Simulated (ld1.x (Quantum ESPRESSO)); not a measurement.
**PBEsol PAW dataset for Kr, scalar-relativistic all-electron reference.**

ld1.x (Quantum ESPRESSO) 7.5 input, shortened:

```
&input
   title='Kr', zed=36., rel=1, dft='PBESOL', iswitch=3,
   config='[Ar] 3d10 4s2 4p6'
 /
 &inputp
   pseudotype=3, lpaw=.true., tm=.true., lloc=-1, rcloc=0.90,
   nlcc=.true., new_core_ps=.true., rcore=0.60,
   which_augfun='GAUSS', rmatch_augfun=1.00
 /
6
4S  1  0   2.00   0.00  1.35  1.50  0.0
4S  1  0   0.00  -0.25  1.35  1.50  0.0
4P  2  1   6.00   0.00  1.00  1.10  0.0
4P  2  1   0.00   4.65  1.00  1.10  0.0
3D  3  2  10.00   0.00  1.05  1.10  0.0
3D  3  2   0.00  -0.60  1.05  1.10  0.0
 &test
   configts(1)='3d10 4s2 4p6'
 /
```

All-electron outer shells of the reference configuration (PBEsol, scalar-relativistic, ld1.x):

```tsv
shell	level (eV)	outermost node (bohr)	outermost maximum (bohr)
3s	-263.51	0.22	0.47
3p	-194.95	0.20	0.46
3d	-81.40	–	0.41
4s	-23.04	0.64	1.34
4p	-9.24	0.67	1.55
```

**Question.** Does this generation succeed?

**Answer.** No. ld1.x (Quantum ESPRESSO) 7.5 stopped with "run_pseudo: Errors in PS-KS equation": the pseudo-atom solver did not find the valence states with the expected number of nodes, which is the usual sign of a ghost state. Before that it printed "Warning: n=2, l=1 expected 0 nodes, found 1".

Time and hardware: the run behind this lasted 0.6 s of wall time on one thread (processor not recorded).
